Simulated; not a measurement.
Level of theory: PBE0-D3(BJ)/def2-SVP // PBE-D3(BJ)/def2-SVP. Gas-phase values, no solvent. One relaxed conformer stands for a flexible species; it need not be the lowest.  In the def2 sets, heavy atoms carry core potentials.

Reference species: football cage [(HSn)11(methylSn)O14(OH)6]2+, six-coordinate site (charge +2, multiplicity 1).

HOMO–LUMO gap: 5.76 eV
HOMO: -13.21 eV
LUMO: -7.45 eV

After one change: the HOMO–LUMO gap falls by 0.40 eV; the HOMO increases by 0.44 eV; the LUMO goes up slightly, to -7.42 eV.

### Question
Name the change that produced these shifts. The new species is one of these.
A. football cage [(HSn)11(ethylSn)O14(OH)6]2+, six-coordinate site
B. football cage [(HSn)11(cyclopentylSn)O14(OH)6]2+, six-coordinate site
C. football cage [(HSn)11(2,2,2-trifluoroethylSn)O14(OH)6]2+, six-coordinate site
D. football cage [(HSn)11(phenylSn)O14(OH)6]2+, six-coordinate site

### Answer
A, football cage [(HSn)11(ethylSn)O14(OH)6]2+, six-coordinate site
